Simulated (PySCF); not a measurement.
A mixed set of molecules. Theory: PySCF 2.14.0, density-fitted response routines, TDDFT B3LYP/def2-SVPD, vertical, gas phase, core orbitals frozen in the response. Geometries: GFN2-xTB; one conformer of each isolated species. Triplets are in the Tamm–Dancoff approximation.

Task: Rank by computed LUMO energy, highest first.
A. `FC(C#P)(C)F`
B. `Cc1nc(F)cs1`
C. `C=C1C[C@@H](CCl)[C@H]1F`
D. `C(Cl)[SiH2]C(CC=C)=O`
E. `C1=CC1([C@@H](Cl)CF)C`
F. `O=C(Cl)CCC(F)(F)F`
G. `c1cnsc1CF`
H. `S[Si](N[SiH2]C)(N)S`

Result: H (-0.30 eV), E (-0.76 eV), C (-0.89 eV), B (-1.21 eV), G (-1.40 eV), F (-1.73 eV), D (-1.87 eV), A (-2.22 eV).

```tsv
SMILES	LUMO (eV)	first f ≥ 0.01 (nm)	gap (eV)	T1 (eV)	f (S1)	HOMO (eV)	S1 mainly
C[SiH2]N[Si](N)(S)S	-0.30	208	6.51	5.32	0.002	-6.81	H→L (92%)
CC1([C@@H](Cl)CF)C=C1	-0.76	206	6.66	4.15	0.010	-7.42	H-1→L (75%)
C=C1C[C@@H](CCl)[C@H]1F	-0.89	195	6.68	4.21	0.125	-7.57	H→L (74%)
Cc1nc(F)cs1	-1.21	238	5.62	3.58	0.096	-6.83	H→L (94%)
FCc1ccns1	-1.40	219	6.14	3.97	0.002	-7.54	H-2→L (98%)
O=C(Cl)CCC(F)(F)F	-1.73	183	6.98	4.68	0.000	-8.71	H→L (98%)
C=CCC(=O)[SiH2]CCl	-1.87	232	4.88	2.75	0.003	-6.75	H→L (95%)
CC(F)(F)C#P	-2.22	185	5.91	3.30	0.000	-8.13	H→L (84%)
```

H and L stand for HOMO and LUMO.

- `C[SiH2]N[Si](N)(S)S`: Löwdin shares by element: HOMO sulfur 62%, nitrogen 25%; LUMO sulfur 36%, silicon 12% or more, hydrogen 8% or more (atoms not listed hold the other 44%).
- `CC1([C@@H](Cl)CF)C=C1`: Löwdin shares by element: HOMO carbon 64% or more, chlorine 10% (atoms not listed hold the other 26%); LUMO carbon 62% or more, chlorine 7%, hydrogen 6% or more (atoms not listed hold the other 24%).
- `C=C1C[C@@H](CCl)[C@H]1F`: Löwdin shares by element: HOMO carbon 78% or more (atoms not listed hold the other 22%); LUMO carbon 64% or more (atoms not listed hold the other 36%).
- `Cc1nc(F)cs1`: Löwdin shares by element: HOMO carbon 61% or more, sulfur 17% (atoms not listed hold the other 22%); LUMO carbon 41% or more, sulfur 22%, nitrogen 15% (atoms not listed hold the other 21%).
- `FCc1ccns1`: Löwdin shares by element: HOMO sulfur 37%, carbon 33% or more, nitrogen 17%; LUMO carbon 36% or more, sulfur 23%, nitrogen 20% (atoms not listed hold the other 22%).
- `O=C(Cl)CCC(F)(F)F`: S1 has the pattern of n→π* at C=O.
- `C=CCC(=O)[SiH2]CCl`: Löwdin shares by element: HOMO oxygen 42%, carbon 27% or more, silicon 11% (atoms not listed hold the other 20%); LUMO carbon 40% or more, oxygen 29%, silicon 8% (atoms not listed hold the other 23%).
- `CC(F)(F)C#P`: Löwdin shares by element: HOMO carbon 54%, phosphorus 42%; LUMO phosphorus 52%, carbon 40% or more.

Cost: 8 timed runs behind this (TDDFT B3LYP/def2-SVPD; inputs of 9 to 17 atoms) took 22 s to 2.8 min of wall time each (median 68 s), on one thread of various AMD EPYC, Arm Neoverse and Intel Xeon processors (where recorded). Some hosts were shared with other jobs.
